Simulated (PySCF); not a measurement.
Question: Give a PBE0-D3(BJ)/def2-SVP geometry of InChI=1S/C5H7B/c1-2-4-3-5(4)6/h2-3H,6H2,1H3/b4-2-.

Answer: 
```xyz
13
C5H7B angstrom
B      1.998   -0.980   -0.459
C      1.332    0.350   -0.211
C      1.142    1.666   -0.129
C     -0.015    0.902    0.105
C     -1.289    0.649    0.395
C     -1.896   -0.717    0.441
H      1.717   -1.597   -1.459
H      2.749   -1.459    0.356
H      1.605    2.635   -0.307
H     -1.929    1.508    0.629
H     -2.681   -0.850   -0.323
H     -1.135   -1.495    0.266
H     -2.367   -0.925    1.417
```

Orientation and origin are arbitrary. Atoms count from 1 in this order. The 3-membered ring C2–C3–C4 has internal angles of 54.7° to 65.9°. The 6 heavy atoms lie in one plane (0.011 Å rms). B1 (three-coordinate boron) is planar (angles 120.9°, 120.1° and 118.9°, sum 359.9°, 0.02 Å off the plane of its three neighbours). The 5 C–C bonds span 1.331 Å (C4=C5, drawn double) to 1.496 Å (C5–C6, drawn single), a spread of 0.165 Å.

Bonds between heavy atoms (Å): B1–C2 1.508, C2=C3 1.332, C3–C4 1.406, C4=C5 1.331, C5–C6 1.496, C2–C4 1.490.

The calculation used PySCF 2.14.0, PBE0-D3(BJ)/def2-SVP geometry optimisation, gas phase.

No frequency check. The numbers are those of one conformer (H–B1–C2–C3 -103° and 80°).

Timing: the PBE0-D3(BJ)/def2-SVP geometry optimisation behind this (13 atoms in its input) took 64 s of wall time on one thread of Arm Neoverse V1, with a peak memory of 0.51 GiB. The host was shared, so the time is rough.
